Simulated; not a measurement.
The numbers below are computed, except where a source is named.
Species: the francium ion Fr2+. Configuration: [Hg] 6p4 7d1 (not the ground configuration).

Level of theory: Dirac Kohn-Sham, PBE, spin-unpolarised, spherical densities, point nucleus; open shells fill j = l - 1/2 first (a radial shooting solver on a logarithmic mesh with Libxc functionals).

Energy parts (hartree):
total: -24327.0436
kinetic: 29029.3126
electron-nucleus: -62074.4485
Hartree: 9150.3548
exchange-correlation: -432.2625

Orbitals (lengths in bohr, moments of r in powers of bohr; r(90%) holds 90 % of the orbital's charge):
| orbital | occ. | eigenvalue (hartree) | <r^4> | r(90%) | <r^2> | <r> |
|---|---|---|---|---|---|---|
| 1s1/2 | 2 | -3720.300 | 2.618e-07 | 0.0272 | 0.0003051 | 0.01479 |
| 2s1/2 | 2 | -680.5532 | 0.00003655 | 0.0968 | 0.004539 | 0.06144 |
| 2p1/2 | 2 | -654.8912 | 0.00002126 | 0.0843 | 0.003164 | 0.05011 |
| 2p3/2 | 4 | -547.9413 | 0.00003694 | 0.0969 | 0.004337 | 0.05967 |
| 3s1/2 | 2 | -168.4644 | 0.001308 | 0.236 | 0.02936 | 0.1598 |
| 3p1/2 | 2 | -156.8586 | 0.001122 | 0.227 | 0.02654 | 0.1506 |
| 3p3/2 | 4 | -132.5893 | 0.001681 | 0.251 | 0.03276 | 0.1679 |
| 3d3/2 | 4 | -113.9032 | 0.001082 | 0.226 | 0.02477 | 0.1453 |
| 3d5/2 | 6 | -108.8485 | 0.001218 | 0.233 | 0.02644 | 0.1505 |
| 4s1/2 | 2 | -41.38349 | 0.02751 | 0.501 | 0.1383 | 0.3499 |
| 4p1/2 | 2 | -36.25485 | 0.02851 | 0.507 | 0.1391 | 0.3495 |
| 4p3/2 | 4 | -30.11529 | 0.04155 | 0.557 | 0.1684 | 0.3849 |
| 4d3/2 | 4 | -21.85914 | 0.04555 | 0.572 | 0.1710 | 0.3850 |
| 4d5/2 | 6 | -20.71739 | 0.05073 | 0.587 | 0.1806 | 0.3960 |
| 4f5/2 | 6 | -9.92548 | 0.06260 | 0.618 | 0.1839 | 0.3944 |
| 4f7/2 | 8 | -9.64546 | 0.06613 | 0.626 | 0.1891 | 0.4001 |
| 5s1/2 | 2 | -8.94646 | 0.5613 | 1.06 | 0.6298 | 0.7503 |
| 5p1/2 | 2 | -7.06569 | 0.7078 | 1.13 | 0.6998 | 0.7890 |
| 5p3/2 | 4 | -5.74961 | 1.055 | 1.25 | 0.8532 | 0.8713 |
| 5d3/2 | 4 | -3.04034 | 2.132 | 1.49 | 1.171 | 1.013 |
| 5d5/2 | 6 | -2.85688 | 2.420 | 1.54 | 1.246 | 1.045 |
| 6s1/2 | 2 | -1.81674 | 15.45 | 2.44 | 3.284 | 1.716 |
| 6p1/2 | 2 | -1.31972 | 25.85 | 2.78 | 4.201 | 1.937 |
| 6p3/2 | 2 | -1.12049 | 39.22 | 3.08 | 5.181 | 2.152 |
| 7d3/2 | 1 | -0.25598 | 3397 | 9.35 | 50.09 | 6.721 |
| 7d5/2 | 0 | -0.25163 | 3590 | 9.48 | 51.48 | 6.810 |

The highest occupied level is 7d3/2 at -6.966 eV. Summed over all electrons, <r^2> = 99.79 bohr^2, which gives a Langevin (diamagnetic) susceptibility term of -79 x 10^-6 cm^3/mol. The density falls to 0.001 e/bohr^3 at r = 3.76 bohr.

Timing: the run behind this took 0.22 s on one thread (processor not recorded).
